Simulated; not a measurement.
Calculated with an electronic-structure code (gas phase, PBE0-D4/def2-TZVP geometries, no zero-point term in ΔE). CCSD(T)/CBS is the MP2 limit (def2-TZVPP, def2-QZVPP) plus CCSD(T) − MP2 in def2-TZVPP, frozen cores. Functionals use def2-TZVPP. def2 core potentials past Kr. For Te outer-core shells are correlated without core-valence functions, which leaves a few kJ/mol of doubt a bond. Each species was taken in one conformer, which may not be the lowest.

Reaction (substitution at a C–O bond): `CC(=O)O[Si](F)(Cl)Cl` + `[SiH3][TeH]` → `CC(=O)[Te][SiH3]` + `O[Si](F)(Cl)Cl`

`CC(=O)O[Si](F)(Cl)Cl`:

Cartesian coordinates in Å:
```
C 1.391 1.437 0.115
C 0.056 0.773 0.121
O -1.006 1.306 0.237
O 0.170 -0.579 -0.030
Si -1.133 -1.581 -0.096
F -1.970 -1.485 1.231
Cl -2.316 -1.191 -1.675
Cl -0.369 -3.440 -0.230
H 1.270 2.507 0.260
H 2.015 1.014 0.903
H 1.891 1.238 -0.835
```

`[SiH3][TeH]`:

```xyz
6

Si   -0.486    0.414   -0.117
Te    0.856   -1.672   -0.381
H     0.308    1.618   -0.464
H    -1.616    0.264   -1.069
H    -1.007    0.551    1.266
H     1.945   -1.174    0.766
```

`CC(=O)[Te][SiH3]`:

```xyz
11

C    -0.603   -1.241   -0.637
C     0.462   -1.621    0.344
O     0.795   -2.735    0.594
Te    1.478    0.011    1.392
Si    0.283    1.948    0.375
H    -1.386   -0.673   -0.128
H    -1.025   -2.142   -1.084
H    -0.178   -0.600   -1.413
H     0.870    3.161    0.997
H    -1.175    1.898    0.657
H     0.478    1.997   -1.097
```

`O[Si](F)(Cl)Cl`:

Z-matrix (Å, degrees):
```
Si
F 1 1.579
Cl 1 2.026 2 106.6
O 1 1.612 2 111.1 3 121.9
Cl 1 2.011 2 108.3 3 -119.9
H 4 0.959 1 118.9 2 -75.5
```

| level | ΔE (kcal/mol) |
| --- | --- |
| ωB97X-V | 6.6 |
| r2SCAN | 2.4 |
| HF/def2-TZVPP | 11.7 |
| SCS-MP2/def2-TZVPP | 3.3 |
| CCSD/def2-TZVPP | 5.7 |
| CCSD(T)/def2-TZVPP | 4.2 |
| HF/def2-QZVPP | 11.6 |
| SCS-MP2/def2-QZVPP | 2.2 |

**Question.** What does CCSD(T)/CBS give? (Best estimate.)

**Answer.** The calculation gave: +2.1 kcal/mol. The listed levels differ from it by 4.5, 0.3, 9.6, 1.2, 3.6, 2.1, 9.5, 0.1 kcal/mol.

Largest T1 diagnostic among the species: 0.015.

In def2-TZVPP, CCSD(T) changes the Hartree–Fock value by −7.5 kcal/mol (the triples alone add −1.6 kcal/mol) and MP2 changes it by −9.8 kcal/mol. The D4 term adds −0.7 kcal/mol with B3LYP and −0.3 kcal/mol with PBE0; it sums over pairs of atoms, weighted by their polarisabilities, and B3LYP, whose exchange is more repulsive, gets the larger term. From PBE to PBE0 (25 % exact exchange), in def2-TZVPP and without D4, ΔE moves by +3.0 kcal/mol.

B3LYP here is the variant with VWN-RPA as its local correlation; programs differ in this.

CCSD(T)/CBS has its own doubt, a few kJ/mol and more with outer-core shells, so smaller differences from it don't rank the levels.

Wall-clock times of runs on species here (6 to 11 atoms): PBE0-D4/def2-TZVPP single point (4 runs), 1.9 to 8.5 s each on 2 to 4 threads, plus one NVIDIA H100 GPU for one of the runs; MP2/def2-QZVPP single point (4 runs), 9 to 27 s each on 2 to 4 threads, plus one NVIDIA H100 GPU for one of the runs; PBE0-D4/def2-TZVP relaxation (4 runs), 12 to 54 s each on 2 to 4 threads, plus one NVIDIA H100 GPU for one of the runs; PBE0-D4/def2-TZVP vibrational analysis (3 runs), 53 s to 2.8 min each on 2 threads, plus one NVIDIA H100 GPU for one of the runs. The processor was Arm Neoverse V2 (where recorded). Some hosts and some GPUs were shared, so the times are rough. The program was a development build.
